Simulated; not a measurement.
Problem. These are the eigenvalues of the occupied orbitals of an atom or ion with whole-number occupations (eV). Method: non-relativistic Kohn-Sham, PBE, spin-polarised, spherical densities, point nucleus; computed with a radial shooting solver on a logarithmic mesh with Libxc functionals.

1s down: -94626.06
1s up: -94626.05
2s up: -16995.55
2s down: -16995.46
2p up: -16453.77
2p down: -16453.72
3s up: -4850.687
3s down: -4849.167
3p up: -4588.074
3p down: -4586.703
3d up: -4098.518
3d down: -4097.548
4s up: -1787.938
4s down: -1786.413
4p up: -1667.683
4p down: -1666.151
4d up: -1444.620
4d down: -1443.036
4f up: -1138.779
4f down: -1136.969

Which element is it, and in what charge state? The configuration may be excited. Open shells, if any, are filled with parallel spins first.

Solution. Z = 89, actinium, charge +30: Ac30+ in [Kr] 4d10 4f13. The list shows which subshells hold electrons but not how many an open one holds; the 1s level, -3477.4 hartree, gives Z - s = 83.4 by -(Z - s)^2/2, which with screening narrows Z to a few neighbours, and the depths of the outer levels then fix element, charge and occupations together.

Time and hardware: the run behind this took 0.15 s of wall time on one thread (processor not recorded).
